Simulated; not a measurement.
`CN[BH][SnH3]` and `CNB[SiH2]C` differ in one atom or group.

PBE0-D4/def2-TZVP geometries, multiplicity 1. Each molecule was computed in one conformer, which needn't be the lowest.

Elements past krypton have def2 core potentials.

| property | `CN[BH][SnH3]` |
| --- | --- |
| HOMO–LUMO gap (PBE0/def2-TZVPP) / eV | 6.86 |
| size of the dipole moment (ωB97M-V/def2-TZVPP) / D | 3.16 |
| HOMO energy (PBE0/def2-TZVPP) / eV | -7.43 |
| zero-point energy (PBE0-D4/def2-TZVP) / kJ/mol | 232.4 |
| size of the dipole moment (B3LYP/def2-TZVPP) / D | 3.21 |
| HOMO energy (ωB97M-V/def2-TZVPP) / eV | -9.54 |

Give the same properties after the change, and the shifts. (Best estimate.)

The calculation gave: 
```
                                          property  `CNB[SiH2]C`  shift
              HOMO–LUMO gap (PBE0/def2-TZVPP) / eV          7.19   0.33
size of the dipole moment (ωB97M-V/def2-TZVPP) / D          2.76  -0.40
                HOMO energy (PBE0/def2-TZVPP) / eV         -7.51  -0.08
    zero-point energy (PBE0-D4/def2-TZVP) / kJ/mol         321.1   88.7
  size of the dipole moment (B3LYP/def2-TZVPP) / D          2.75  -0.46
             HOMO energy (ωB97M-V/def2-TZVPP) / eV         -9.68  -0.14
```

With PBE0 the HOMO falls by 0.08 eV and the LUMO rises by 0.23 eV, so the gap widens by about 0.31 eV. PBE moves the HOMO by 0.01 eV and ωB97M-V by -0.14 eV. The zero-point energy changes by 88.7 kJ/mol with +9 modes. Dipoles are sizes alone; their direction can turn.

Positive LUMOs are unbound, so they and the gaps depend on the basis.

B3LYP here is the variant with VWN-RPA as its local correlation; programs differ in this.

Wall-clock times of runs on species here (12 to 15 atoms): PBE0-D4/def2-TZVPP single point (2 runs), 2.7 to 2.8 s each; B97M-V/def2-TZVPP single point (2 runs), 6.5 to 10 s each; wB97M-V/def2-TZVPP single point (2 runs), 9.5 to 12 s each; PBE0-D4/def2-TZVP relaxation (2 runs), 21 to 27 s each; PBE0-D4/def2-TZVP vibrational analysis (2 runs), 2.5 to 2.9 min each. They ran on 4 threads of Arm Neoverse V2 or Intel Xeon Platinum 8581C. The hosts were shared with other jobs. The program was a development build.
